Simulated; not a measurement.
`C=C[SiH2]N[SiH](Cl)Cl` + NH₃ → `C=C[SiH2]N` + `N[SiH](Cl)Cl`  (ligand exchange at the Si–N bond)

Computed with an electronic-structure code on PBE0-D4/def2-TZVP structures; ΔE is electronic, products minus reactants. CCSD(T)/CBS adds triple-zeta CCSD(T) − MP2 to the extrapolated MP2 energy (def2 sets, frozen cores). This one scheme is used for every species. DFT in def2-TZVPP. B3LYP here is the variant with VWN-RPA as its local correlation; programs differ in this. Each species was taken in one conformer, which may not be the lowest.

```csv
level,ΔE (kJ/mol),difference from CCSD(T)/CBS
r2SCAN-D4,13.0,-3.7
ωB97X-V,13.0,-3.7
ωB97M-V,13.9,-2.8
B2PLYP,7.4,-9.3
PBE,4.2,-12.5
PBE0,5.0,-11.7
B3LYP,0.3,-16.4
SCS-MP2/def2-QZVPP,15.0,-1.7
MP2/CBS(def2),18.1,1.4
CCSD/CBS(def2),13.8,-2.9
CCSD(T)/CBS,16.7,0
```

Largest T1 diagnostic among the species: 0.011.

The D4 term adds +16.2 kJ/mol with B3LYP and +9.8 kJ/mol with PBE0; it sums over pairs of atoms, weighted by their polarisabilities, and B3LYP, whose exchange is more repulsive, gets the larger term. In def2-TZVPP, CCSD(T) changes the Hartree–Fock value by +16.8 kJ/mol (the triples alone add +2.9 kJ/mol) and MP2 changes it by +18.2 kJ/mol.

CCSD(T)/CBS has its own doubt, a few kJ/mol and more with outer-core shells, so smaller differences from it don't rank the levels.

Wall-clock times of runs on species here (4 to 14 atoms): PBE0-D4/def2-TZVPP single point (4 runs), 0.46 to 6.5 s each on 2 threads, plus one NVIDIA H100 GPU for one of the runs; PBE0-D4/def2-TZVP vibrational analysis (3 runs), 7.5 s to 5.3 min each on 2 threads. The processor was AMD EPYC 7R13 (where recorded). Some hosts and some GPUs were shared with other jobs. The program was a development build.
